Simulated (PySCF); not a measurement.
C₄H₅FSi.
Cartesian coordinates in Å at the PBE0-D3(BJ)/def2-SVP level; atoms count from 1:
```
atom  x, y, z in Å
C1     2.9850   -0.8689    0.5554
C2     1.9535   -0.2277    0.4811
Si3    0.3986    0.7444    0.3675
C4    -1.0224   -0.4459    0.1225
C5    -2.2874   -0.0471    0.0298
F6    -2.6279    1.2389    0.1061
H7     3.8978   -1.4346    0.6201
H8     0.2325    1.5321    1.6234
H9     0.5102    1.6952   -0.7768
H10   -0.8392   -1.5214    0.0479
H11   -3.1624   -0.6907   -0.1126
```

Computed, not measured: PBE0-D3(BJ)/def2-SVP geometry optimisation, gas phase in PySCF 2.14.0.

Masses are those of the commonest isotopes; rigid-rotor values at the optimised geometry. The values belong to one conformer with, in the numbering `[CH:1]#[C:2][SiH2:3]/[CH:4]=[CH:5]\[F:6]`, C2–Si3–C4–C5 179°.

(1) Give the principal moments of inertia and the rotational constants in MHz.

(2) Classify the top.

(3) Is it planar, by Δ = Ic − Ia − Ib?

(4) Where do the levels up to J = 3 lie, in MHz?

(5) Which lines would a microwave search look for?

Answers

(1) Ia = 45.69, Ib = 411.17, Ic = 450.92 u·Å²; 505379 MHz·u·Å²/I gives A = 11062, B = 1229, C = 1121 MHz.

(2) A near-prolate asymmetric top: κ = (2 × 1229 − 11062 − 1121)/(11062 − 1121) = -0.98.

(3) Not planar: Δ = Ic − Ia − Ib = -5.95 u·Å². For a rigid frame Δ = −2 Σ m c², so Σ m c² = 2.97 u·Å² lies off the ab plane: 2.96 from hydrogen and 0.02 from heavier atoms. The atom farthest from that plane is 1.23 Å away.

(4) Above 0(0,0):
J = 1: 1(0,1) 2350, 1(1,1) 12182, 1(1,0) 12291
J = 2: 2(0,2) 7049, 2(1,2) 16774, 2(1,1) 17099, 2(2,1) 46596, 2(2,0) 46597
J = 3: 3(0,3) 14095, 3(1,3) 23660, 3(1,2) 24310, 3(2,2) 53646, 3(2,1) 53650, 3(3,1) 103079, 3(3,0) 103079
The levels of one J sum to (2J + 1)J(J + 1)(A + B + C)/3.

(5) The dipole components are |μa| = 0.20 D, |μb| = 1.67 D, |μc| = 0.01 D. Intensities carry the squares of the components, which stand as 0.01 : 1.00 : 0.00 (a : b : c). Some of the stronger lines:

```csv
type,branch,"J(Ka,Kc)",MHz,lower level (cm⁻¹)
b,Q,"2(1,1) ← 2(0,2)",10050,0.235
b,Q,"3(1,2) ← 3(0,3)",10215,0.470
b,Q,"5(1,4) ← 5(0,5)",10724,1.175
b,R,"3(1,3) ← 2(0,2)",16612,0.235
b,Q,"5(2,3) ← 5(1,4)",28882,1.532
b,Q,"2(2,0) ← 2(1,1)",29498,0.570
b,Q,"2(2,1) ← 2(1,2)",29822,0.560
b,Q,"3(2,2) ← 3(1,3)",29985,0.789
b,Q,"5(2,4) ← 5(1,5)",30476,1.478
b,R,"2(2,1) ← 1(1,0)",34305,0.410
b,R,"4(2,3) ← 3(1,2)",38734,0.811
b,R,"4(2,2) ← 3(1,3)",39398,0.789
b,R,"5(2,4) ← 4(1,3)",40867,1.132
b,R,"5(2,3) ← 4(1,4)",41982,1.095
b,Q,"5(3,2) ← 5(2,3)",49410,2.496
b,Q,"3(3,0) ← 3(2,1)",49429,1.790
b,Q,"3(3,1) ← 3(2,2)",49433,1.789
b,R,"3(3,0) ← 2(2,1)",56483,1.554
b,R,"4(3,1) ← 3(2,2)",58835,1.789
b,R,"5(3,3) ← 4(2,2)",61175,2.103
b,Q,"5(4,2) ← 5(3,3)",69203,4.144
b,Q,"4(4,1) ← 4(3,2)",69204,3.752
b,R,"4(4,1) ← 3(3,0)",78606,3.438
b,R,"4(4,0) ← 3(3,1)",78606,3.438
b,Q,"5(5,0) ← 5(4,1)",88977,6.452
```

No PBE0-D3(BJ)/def2-SVP frequencies stand behind this structure, so it isn't proved a minimum. Constants of a rigid frame at the computed geometry: no zero-point averaging, no centrifugal distortion.

The PBE0-D3(BJ)/def2-SVP geometry optimisation behind this (11 atoms in its input) took 37 s (wall time) on one thread of Arm Neoverse V1, with a peak memory of 0.45 GiB. The host was shared with other jobs.
